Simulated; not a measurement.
Input:
A basis named .json is the Basis Set Exchange file of that set.

Input:
```yaml
crystal:
  periodic: [false, false, false]
  atoms:
    - {symbol: Be, position_ang: [0.15407420, 0.14286627, 0.01800058]}
    - {symbol: H, position_ang: [0.21621437, -0.96451612, 0.86310910]}
    - {symbol: H, position_ang: [-0.83251117, 0.39305104, -0.93511142]}
basis:
  gaussian:
    orbitals: def2-QZVPPD.json
    fitting: {mean_field: def2-universal-jkfit, correlation: def2-QZVPPD-RIFIT.json}
total_charge: -1
magnetization: {spin_polarized: true, initial_magnetization: 1}
correlation: {method: mp2, electrons: outside_noble_gas}
```

Task: Which total energy does the run end on?

Result: -15.81154 Eh (RI-MP2/def2-QZVPPD). The basis has 102 functions.
